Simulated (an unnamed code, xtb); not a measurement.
One start relaxed at several levels (xtb for GFN2-xTB, else the unnamed code in def2-TZVP; the unnamed code runs restricted): C4H12Si (intended: SMILES CCC[SiH2]C), positions of C3 and Si4 exchanged.

```xyz
17

C     -0.9614    -1.6711     1.6661
C     -0.1042    -0.5897     1.0155
C      0.9909     0.5654    -1.3068
Si    -0.0928    -0.7392    -0.5072
C      0.2783     2.2664    -1.0125
H     -0.5589    -2.6786     1.4272
H     -0.9541    -1.5382     2.7684
H     -2.0102    -1.6001     1.3066
H      0.9328    -0.6687     1.4091
H     -0.5139     0.4053     1.2937
H     -1.1233    -0.6359    -0.9091
H      0.3045    -1.7381    -0.7870
H      1.0516     0.3158    -2.7543
H      2.3473     0.4947    -0.7439
H     -0.7625     2.3020    -1.3948
H      0.8938     3.0202    -1.5449
H      0.2822     2.4897     0.0738
```
Charge 0, spin multiplicity 1.

Bonds are judged by distance (1.2 times the sum of covalent radii, 1.32 for bridging hydrogen, 1.5 where pieces are held stiffly; atoms across a flat four-ring of two O, N, S or halogen bridges, and doubly bridged s-block atoms, are not joined).

```tsv
level	first stationary point	lowering from it (kcal/mol)	final structure	point group	C–C bonds (Å)	C–Si bonds (Å)	C–H bonds (Å)	lowest mode (cm⁻¹)	rough cost (core-s, shared machine)
GFN2-xTB	minimum	0.0	CC[SiH2]CC	C1	1.524 to 1.525	1.905	1.087 to 1.092	51	-
PBE	minimum	0.0	CC[SiH2]CC	C1	1.536	1.893	1.100 to 1.103	62	500
PBE0	minimum	0.0	CC[SiH2]CC	C1	[?]	[?]	[?]	64	900
```

Estimate the withheld PBE0 entries.


- PBE0, C–C bonds (Å): 1.527
- PBE0, C–Si bonds (Å): 1.880
- PBE0, C–H bonds (Å): 1.093 to 1.096

GFN2-xTB: Another start of this set ends 2.13 kcal/mol lower at this level (the intended structure, SMILES CCC[SiH2]C; C1).
PBE: Another start of this set ends 2.81 kcal/mol lower at this level (the intended structure, SMILES CCC[SiH2]C; C1).
PBE0: Another start of this set ends 2.93 kcal/mol lower at this level (the intended structure, SMILES CCC[SiH2]C; C1).
